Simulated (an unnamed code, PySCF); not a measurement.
Isomers of C2H7NO. All species are isolated molecules in the gas phase. One relaxed conformer stands for each flexible species; it need not be the lowest. Strings in code marks are SMILES.

Quantity: electronic energy of isomers of C2H7NO relative to `C[C@@H](N)O`, in eV.

Level 1: frozen-core CCSD(T)/cc-pVTZ // B3LYP-D3(BJ)/def2-TZVP (unnamed code)
Level 2: B3LYP-D3(BJ)/def2-TZVP (PySCF)
Level 3: PBE-D3(BJ)/def2-TZVP // B3LYP-D3(BJ)/def2-TZVP (PySCF)
Level 4: frozen-core MP2/cc-pVTZ // B3LYP-D3(BJ)/def2-TZVP (unnamed code)

```
species                                              level 2  level 3  level 4
---------------------------------------------------  -------  -------  -------
`COCN`                                                  0.50     0.52     0.61
`CNCO` (C–N–C–O torsion 171°, N–C–O–H torsion -49°)     0.45     0.46     0.52
```

**Question.** What does level 1 give for each?

**Answer.** 
- `COCN`: 0.58
- `CNCO` (C–N–C–O torsion 171°, N–C–O–H torsion -49°): 0.50
